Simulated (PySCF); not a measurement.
Ligand series L-Cu-X. Isolated molecules, 0 K electronic values unless said otherwise. One relaxed conformer stands for each flexible species; it need not be the lowest. Multiplicities are imposed; where one is given, others were not computed.

The numbers are results of TPSSh-D3(BJ)/def2-TZVP // TPSS-D3(BJ)/def2-SVP run with PySCF, not measurements. 

```
species                              charge on the central atom (meta-Löwdin) (e)  coordination number  LUMO (eV)
-----------------------------------  --------------------------------------------  -------------------  ---------
L = H2O, X = Cl                                                        (withheld)                    2      -1.75
L = H2O, X = CH3 ([Cu(H2O)(CH3)])                                      (withheld)                    2      -1.12
L = CNH, X = CN ([Cu(CNH)(CN)])                                              0.56           (withheld)      -2.52
L = C2H4, X = CH3 ([Cu(C2H4)(CH3)])                                          0.53                    3      -2.03
```

### Question
Complete the blanks.

### Answer

- L = H2O, X = Cl, charge on the central atom (meta-Löwdin) (e): 0.51
- L = H2O, X = CH3 ([Cu(H2O)(CH3)]), charge on the central atom (meta-Löwdin) (e): 0.32
- L = CNH, X = CN ([Cu(CNH)(CN)]), coordination number: 2
